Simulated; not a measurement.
Two structures of CH₁₆O₂Si₅, closed shell, reached by relaxing down either side of one saddle point (PBE0-D4/def2-TZVP). Energies are electronic, without zero-point energy. Program: an electronic-structure code. Basis: def2-TZVPP and def2-QZVPP. Cores are frozen in the correlated methods. Extrapolation: Hartree–Fock as exp(−7.88 √X), correlation as X^−2.97. First:

```
24
angstrom
Si -0.8673 1.0436 -2.8599
O -1.5844 0.7177 -1.4013
C -2.6282 1.5248 -0.8833
H -1.2316 -0.7058 -0.3518
O -0.9413 -1.3059 0.3557
Si 0.5555 -0.9593 0.9692
Si 2.2744 -2.0652 -0.1884
Si 1.0423 1.3374 0.8547
Si 0.6224 -1.6056 3.2180
H 0.2267 0.0575 -2.9930
H -1.8605 0.8930 -3.9564
H -0.3489 2.4361 -2.8700
H -2.2995 2.5624 -0.7695
H -2.9024 1.1343 0.0970
H -3.5066 1.4947 -1.5352
H 2.1651 -3.5455 -0.0707
H 3.5924 -1.6454 0.3664
H 2.2456 -1.7097 -1.6357
H 2.2507 1.6366 1.6724
H -0.0894 2.1579 1.3726
H 1.3197 1.7793 -0.5422
H 0.2960 -3.0489 3.3759
H -0.3306 -0.8108 4.0410
H 2.0001 -1.3731 3.7346
```

Second:

```tsv
atom	x (Å)	y (Å)	z (Å)
Si1	-0.5621	-0.6971	-2.3067
O2	-2.9079	0.9826	-0.7279
C3	-2.4419	2.3026	-0.5834
H4	-2.2547	0.3913	-0.3399
O5	-0.4648	-0.5842	-0.6617
Si6	0.7257	-0.6223	0.5004
Si7	2.6666	-1.7023	-0.2618
Si8	1.2969	1.5685	1.1170
Si9	-0.1045	-1.7607	2.3717
H10	0.6228	-1.4573	-2.7922
H11	-1.8045	-1.4178	-2.6601
H12	-0.5464	0.6578	-2.9095
H13	-1.4629	2.4537	-1.0572
H14	-2.3694	2.6055	0.4686
H15	-3.1598	2.9585	-1.0772
H16	2.3712	-3.0857	-0.7226
H17	3.6095	-1.7673	0.8885
H18	3.3169	-0.9527	-1.3704
H19	2.4376	1.5146	2.0718
H20	0.1542	2.2589	1.7744
H21	1.7043	2.3567	-0.0785
H22	-0.3842	-3.1865	2.0518
H23	-1.3584	-1.1192	2.8517
H24	0.9157	-1.6977	3.4537
```

Problem. Which bonds change from the first to the second?

Solution. Si₄H₁₀O ([OH][Si]([SiH3])([SiH3])[SiH3]) + CH₆OSi ([CH3][O][SiH3]) → Si₅H₁₂O ([SiH3][O][Si]([SiH3])([SiH3])[SiH3]) + CH₄O ([CH3][OH]); bonds formed: Si1–O5, O2–H4; bonds broken: Si1–O2, H4–O5.

Problem. Give the saddle point's structure and its height above each. (Judge from chemistry; the value comes from the calculation.)

Solution. The calculation gives: 116.0 kJ/mol above the first and 117.9 kJ/mol above the second (CCSD(T) at an estimated basis limit (MP2 extrapolated from triple and quadruple zeta, plus CCSD(T) − MP2 in triple zeta)).
```xyz
24
angstrom
Si -1.0344 -0.0611 -2.0154
O -2.3170 0.7137 -0.9976
C -2.9721 1.9262 -1.3325
H -1.5991 0.5777 -0.1506
O -0.4902 -0.0709 -0.1150
Si 0.8359 -0.4793 0.7690
Si 2.3892 -1.6881 -0.5110
Si 1.9207 1.4351 1.5860
Si 0.2333 -1.8105 2.6039
H -0.9297 -1.5403 -2.0373
H -1.8583 0.1997 -3.2563
H 0.1931 0.7144 -2.3370
H -2.3185 2.7828 -1.1521
H -3.8748 2.0125 -0.7284
H -3.2382 1.8876 -2.3894
H 1.8204 -2.9707 -1.0081
H 3.5509 -1.9966 0.3698
H 2.8790 -0.9030 -1.6772
H 3.0609 1.0376 2.4574
H 0.9830 2.2670 2.3932
H 2.4441 2.2806 0.4770
H -0.4025 -3.0823 2.1624
H -0.7259 -1.0941 3.4911
H 1.4501 -2.1379 3.3980
```

No T1 diagnostic of these runs exceeds 0.014.

Labels in which every atom is bracketed show which atoms are joined, not bond orders.

For scale, one of the runs: CCSD(T)/def2-TZVPP, 527 basis functions, launched by `dft run in.yaml --threads 4 --pin off --events-out ev --progress --plain --max-ram 41984MiB --backend cuda --devices 0, --max-vram 37GiB`. Time: 45 s of wall clock on 4 CPU threads of an AMD EPYC 7R13 and a share of one NVIDIA H100; the host was shared. Peak host memory: 2.5 GiB.
